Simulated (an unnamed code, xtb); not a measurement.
One start, two levels: H9NSi3 (intended: SMILES N[SiH2][SiH2][SiH3]), torsions set: N1-Si2-Si3-Si4 = -60 deg, H5-N1-Si2-Si3 = 120 deg, Si2-Si3-Si4-H11 = -60 deg.

```xyz
13

N     -0.5907     2.0619     0.4342
Si    -0.8888     0.4354     1.1161
Si     0.7574    -0.9408     0.5018
Si     0.8147    -1.0578    -1.7264
H     -1.4072     2.2851    -0.1775
H     -0.6209     2.7334     1.2335
H     -0.9338     0.5165     2.5835
H     -2.1693    -0.0823     0.6123
H      2.0405    -0.4250     1.0011
H      0.5108    -2.2789     1.0590
H     -0.4708    -1.5699    -2.2234
H      1.0587     0.2837    -2.2768
H      1.8993    -1.9613    -2.1374
```
Charge 0, spin multiplicity 1.

With GFN2-xTB (xtb) the first stationary point (minimum) lies 10.5 kcal/mol below the start; the intended bonds are there; point group C1.

### Question
What does PBE0/def2-TZVP, restricted (unnamed code) give from the same start?

### Answer
The same connectivity: the first stationary point (minimum) lies 8.58 kcal/mol below the start; the intended bonds are there; point group C1.
Bonds (Å): N1–Si2 1.727, N1–H5 1.008, N1–H6 1.008, Si2–Si3 2.356, Si2–H7 1.489, Si2–H8 1.489, Si3–Si4 2.341, Si3–H9 1.493, Si3–H10 1.493, Si4–H11 1.489, Si4–H12 1.490, Si4–H13 1.488; angles (°): Si2–N1–H5 119.2, Si2–N1–H6 119.0, H5–N1–H6 110.4, N1–Si2–Si3 115.6, N1–Si2–H7 107.5, N1–Si2–H8 107.7, Si3–Si2–H7 108.6, Si3–Si2–H8 107.9, H7–Si2–H8 109.4, Si2–Si3–Si4 111.3, Si2–Si3–H9 109.9, Si2–Si3–H10 110.8, Si4–Si3–H9 108.3, Si4–Si3–H10 108.8 (the first ones only). PBE0: Another start of this set ends 0.17 kcal/mol lower at this level (same bonds; that end against this one: another conformation, H–N–Si–Si torsions 52/166° against 69/71°; C1). Bonds are judged by distance (1.2 times the sum of covalent radii, 1.32 for bridging hydrogen, 1.5 where pieces are held stiffly; atoms across a flat four-ring of two O, N, S or halogen bridges, and doubly bridged s-block atoms, are not joined).
